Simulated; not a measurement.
All-electron atom: Tm53+ in [He] 2s2 2p5.5 3s2 3p4 4p0.5 (fractional occupations, a model configuration).

All-electron calculation, Dirac Kohn-Sham, LDA (Slater exchange, VWN5 correlation), spin-unpolarised, spherical densities, finite nucleus; open shells fill j = l - 1/2 first; Fermi nuclear charge, rms radius 5.2256 fm. Program: a radial shooting solver on a logarithmic mesh with Libxc functionals.

Energy parts (eV):
total: -286569.45
kinetic: 324924.16
electron-nucleus: -638679.27
Hartree: 30993.27
exchange-correlation: -3807.60

Orbitals (lengths in bohr, moments of r in powers of bohr; r(max) is where P^2 peaks):
orbital  occ.  eigenvalue (eV)   r(max)  small-component weight
1s1/2       2        -63153.26  0.01262                6.68e-02
2s1/2       2        -13782.19  0.07165                1.53e-02
2p1/2       2        -13376.40  0.05363                1.53e-02
2p3/2     3.5        -12369.79  0.05982                1.41e-02
3s1/2       2        -5440.111   0.1927                5.91e-03
3p1/2       2        -5288.754   0.1794                5.85e-03
3p3/2       2        -5027.086   0.1904                5.53e-03
4p1/2     0.5        -2801.712   0.3746                2.99e-03
4p3/2       0        -2700.287   0.3906                2.87e-03

The highest occupied level is 4p1/2 at -2801.7 eV. The electron density at the nucleus is 9.48e+05 e/bohr^3. Summed over all electrons, <r^2> = 0.4040 bohr^2, which gives a Langevin (diamagnetic) susceptibility term of -0.32 x 10^-6 cm^3/mol. The density falls to 0.001 e/bohr^3 at r = 0.81 bohr.

Time and hardware: the calculation behind this took 0.06 s on one thread (processor not recorded).
